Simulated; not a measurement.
C4H7FO, SMILES CCO/C=C\F.

Geometry: B3LYP-D3(BJ)/def2-SVP. The structure was generated by enumeration; whether it is a known compound was not checked. One conformer was computed; it need not be the lowest.

Two levels are set side by side: PBE/def2-SVPD and PBE0/def2-SVPD. Energy differences of separate SCF runs at the same geometry; the states with an electron removed or added have multiplicity 2 and 2. Differences are taken from unrounded values.

| quantity | PBE0 | PBE | PBE minus PBE0 |
|---|---|---|---|
| vertical ionisation energy (eV) | 8.82 | 8.63 | -0.19 |
| vertical singlet–triplet gap (eV) | 4.27 | 4.34 | 0.07 |
